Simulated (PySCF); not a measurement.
Calculated properties of `[H]/N=C(\C)C(Cl)(Cl)Cl`

Species: C3H4Cl3N.
Geometry (GFN2-xTB, Å), atoms numbered from 1 in this order:
```xyz
11
C3H4Cl3N angstrom
C      0.949   -0.210   -0.881
C      0.223    0.116    0.387
N      0.708    0.456    1.491
C     -1.286    0.023    0.307
Cl    -1.868    1.343   -0.744
Cl    -2.047    0.183    1.889
Cl    -1.776   -1.528   -0.412
H      0.965   -1.290   -1.017
H      1.973    0.153   -0.831
H      0.444    0.228   -1.738
H      1.721    0.529    1.524
```

Structural features include: imine and C–Cl bond.

From GFN2-xTB geometry:

| Quantity | Value |
| --- | --- |
| Point group of the GFN2-xTB geometry | C1 |
| Rotational constants A, B, C of the GFN2-xTB geometry | 1.507, 1.396, 1.256 GHz |

From PBE0/def2-SVPD ground state and vertical TDDFT (core frozen in the response) (PySCF):

| Item | Value |
| --- | --- |
| Dipole moment | 3.11 D |
| HOMO energy | -8.07 eV |
| LUMO energy | -1.40 eV |
| HOMO–LUMO gap | 6.67 eV |
| Lowest singlet excitation | 4.86 eV (255 nm, f = 0.003) |
| Strongest line among the 6 lowest singlet transitions | S6 at 6.47 eV (192 nm, f = 0.014) |
| Lowest triplet excitation (Tamm–Dancoff) | 4.09 eV |
| Static isotropic polarisability | 84.7 au |
| Electronic spatial extent ⟨r²⟩ about the centre of nuclear charge | 1161 bohr² |

From PBE0/pcSseg-1 ground state and GIAO shieldings, non-relativistic (PySCF):

| Quantity | Value |
| --- | --- |
| Lowest Hirshfeld atomic charge | -0.21 e on N3 |
| Highest Hirshfeld atomic charge | +0.12 e on H11 |
| 13C chemical shifts (computed TMS as zero) by class | 175.2 (C2), 122.5 (C4), 24.6 (C1) ppm |
| 1H chemical shifts (computed TMS as zero) by class | 11.47 (H11), 2.43 (H8/H9/H10) ppm |
| Isotropic shieldings of nuclei other than C and H, by class | -100 (N3), 494 (Cl5/Cl6/Cl7) ppm |
| Mayer bond orders between heavy atoms | C1–C2 1.00, C2–N3 2.15, C2–C4 0.77, C4–Cl5 1.04, C4–Cl6 1.10, C4–Cl7 1.04 |

Monoisotopic mass from the formula: 158.9409 u.

The vertical singlet–triplet gap S1 − T1 is 0.77 eV (TDDFT singlet less Tamm–Dancoff triplet; S1: HOMO→LUMO, weight 0.95; T1: HOMO→LUMO, weight 0.89). The polarisability is 12.55 Å³ as a volume (1 au = 0.148185 Å³), or 1.06 au for each of the 80 electrons. With B = h/(8π²I), that is 505.379 GHz u Å² over I, the principal moments of inertia are 335.3, 362.1 and 402.3 u Å² (most abundant isotopes); the inertial defect Ic − Ia − Ib is -295.1 u Å² (zero for a rigid planar frame, negative otherwise).

Isolated species at its GFN2-xTB geometry, gas phase. The shieldings hold no spin–orbit term; for a carbon that bears several chlorines this term is known to matter. NMR classes are plain means over equivalent atoms (diastereotopic ones count apart unless rotation or inversion swaps them), as if these changed places fast; in this geometry the members of some classes differ.

Wall-clock times with 11 atoms in the input: PBE0/pcSseg-1 NMR shielding, 20 s; TDDFT PBE0/def2-SVPD, 29 s. They ran on one thread of Arm Neoverse V1. Each time covers all that its run computed. The hosts were shared with other jobs.
